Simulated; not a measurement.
Q: Isoelectronic series with 36 electrons, all held in the configuration [Kr], which need not be the ground one along the series. Calculated with a radial shooting solver on a logarithmic mesh with Libxc functionals: Dirac Kohn-Sham, PBE, spin-unpolarised, spherical densities, point nucleus. Total energies (hartree) and orbital eigenvalues (eV):

ion,E (hartree),4p3/2,4p1/2,4s1/2,3d5/2
Bi47+,-20042.1045,-2612.928,-2788.402,-2910.589,-4838.976
Es63+,-30657.7191,-4423.067,-4886.301,-5061.346,-7983.478
Bh71+,-37278.5023,-5513.747,-6238.734,-6447.259,-9843.584
Mc79+,-45097.1160,-6732.159,-7857.369,-8107.560,-11893.78

Estimate the row of Pa55+.

A: E (hartree) -24965.0929; 4p3/2 -3457.125; 4p1/2 -3746.987; 4s1/2 -3893.791; 3d5/2 -6315.081.

Cost: 5 timed runs behind this needed 0.12 to 0.13 s of wall time each (median 0.12 s), on one thread (processor not recorded).
